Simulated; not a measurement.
All-electron atom: Yb+ in [Xe] 4f14 6s0.75 6p0.25 (fractional occupations, a model configuration).

Method: scalar-relativistic Kohn-Sham, SCAN, spin-unpolarised, spherical densities, finite nucleus; meta-GGA in the generalised Kohn-Sham scheme; Fermi nuclear charge, rms radius 5.3108 fm; computed with a radial shooting solver on a logarithmic mesh with Libxc functionals.

Energy parts (Ry):
| part | energy |
|---|---|
| total | -28119.9291 |
| kinetic | 30638.3818 |
| electron-nucleus | -69179.1922 |
| Hartree | 11008.5136 |
| exchange-correlation | -587.6323 |

Orbitals (lengths in bohr, moments of r in powers of bohr; <r^-3> diverges for s and p1/2; r(90%) holds 90 % of the orbital's charge):
| orbital | occ. | eigenvalue (Ry) | <r^-3> | r(90%) | <r^2> |
|---|---|---|---|---|---|
| 1s | 2 | -4506.781 | - | 0.0357 | 0.0005301 |
| 2s | 2 | -765.8020 | - | 0.129 | 0.008204 |
| 2p | 6 | -674.7182 | 15980 | 0.121 | 0.006714 |
| 3s | 2 | -173.8023 | - | 0.317 | 0.05355 |
| 3p | 6 | -146.1591 | 3491 | 0.323 | 0.05413 |
| 3d | 10 | -112.4840 | 457.4 | 0.305 | 0.04515 |
| 4s | 2 | -34.96647 | - | 0.700 | 0.2685 |
| 4p | 6 | -25.85181 | 787.4 | 0.753 | 0.3052 |
| 4d | 10 | -13.82286 | 87.24 | 0.843 | 0.3645 |
| 4f | 14 | -0.75387 | 12.29 | 1.37 | 0.8490 |
| 5s | 2 | -4.62481 | - | 1.75 | 1.642 |
| 5p | 6 | -2.56901 | 94.17 | 2.14 | 2.390 |
| 6s | 0.75 | -0.69730 | - | 5.23 | 14.36 |
| 6p | 0.25 | -0.41157 | 7.339 | 6.76 | 24.11 |

The highest occupied level is 6p at -5.600 eV. Summed over all electrons, <r^2> = 53.26 bohr^2, which gives a Langevin (diamagnetic) susceptibility term of -42.2 x 10^-6 cm^3/mol. The electron density at the nucleus is 1.085e+06 e/bohr^3 (large components only). The density falls to 0.001 e/bohr^3 at r = 4.39 bohr.

Cost: the calculation behind this took 0.27 s of wall time on one thread (processor not recorded).
